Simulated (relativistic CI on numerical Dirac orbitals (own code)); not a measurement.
Pa³²⁺: q coefficients and field-shift factors

Computed by Dirac-Coulomb-Breit CI, orbitals from a KLI potential per configuration, derivatives by finite differences, unscaled Slater integrals, QED left out (own radial code, finite nucleus).

Configurations in the expansion (outside the closed core [Ar] 3d10 4s2): 4p⁶4d¹⁰4f¹³, 4p⁶4d¹⁰4f¹²5s, 4p⁶4d⁹4f¹⁴, 4p⁶4d¹⁰4f¹¹5s², 4p⁶4d¹⁰4f¹²5p, 4p⁶4d¹⁰4f¹²5d, 4p⁵4d¹⁰4f¹⁴, 4p⁶4d⁹4f¹²5s². Levels of other configurations are missing.

With x = (α/α₀)² − 1 an excitation energy changes as ω = ω₀ + qx; K = 2q/ω₀ is the relative enhancement. Terms are leading LS components, so labels can repeat. The field-shift factor is F = δν/δ⟨r²⟩ for the transition from the lowest level.

Lowest level 4p⁶4d¹⁰4f¹³ ²F°7/2.

| Level | ω₀ (cm⁻¹) | q (cm⁻¹) | F (GHz/fm²) |
| --- | --- | --- | --- |
| 4p⁶4d¹⁰4f¹³ ²F°5/2 | 85720 | 79190 | 8.8 |
| 4p⁶4d¹⁰4f¹²5s ⁴H13/2 | 1264393 | -1.279e+06 | 3460 |
| 4p⁶4d¹⁰4f¹²5s ²H11/2 | 1277018 | -1.274e+06 | 3450 |
| 4p⁶4d¹⁰4f¹²5s ⁴F9/2 | 1280599 | -1.28e+06 | 3460 |
| 4p⁶4d¹⁰4f¹²5s ²G7/2 | 1288498 | -1.276e+06 | 3450 |
| 4p⁶4d¹⁰4f¹²5s ²D5/2 | 1327285 | -1.274e+06 | 3460 |
| 4p⁶4d¹⁰4f¹²5s ²D3/2 | 1327784 | -1.27e+06 | 3460 |
| 4p⁶4d¹⁰4f¹²5s ⁴H9/2 | 1351352 | -1.199e+06 | 3470 |
| 4p⁶4d¹⁰4f¹²5s ⁴H11/2 | 1351809 | -1.199e+06 | 3460 |
| 4p⁶4d¹⁰4f¹²5s ⁴F7/2 | 1364053 | -1.199e+06 | 3470 |
| 4p⁶4d¹⁰4f¹²5s ²G9/2 | 1368191 | -1.198e+06 | 3460 |
| 4p⁶4d¹⁰4f¹²5s ⁴F5/2 | 1372944 | -1.198e+06 | 3460 |
| 4p⁶4d¹⁰4f¹²5s ²F7/2 | 1374522 | -1.195e+06 | 3460 |

At this charge energies of transitions that change n are usually good to better than 1 %, and those within a shell (Δn = 0) to a few per cent.

Question: Which transition from the lowest level has the largest |K|?

Answer: 4p⁶4d¹⁰4f¹²5s ⁴H13/2 at 1264393 cm⁻¹, K = -2.02.
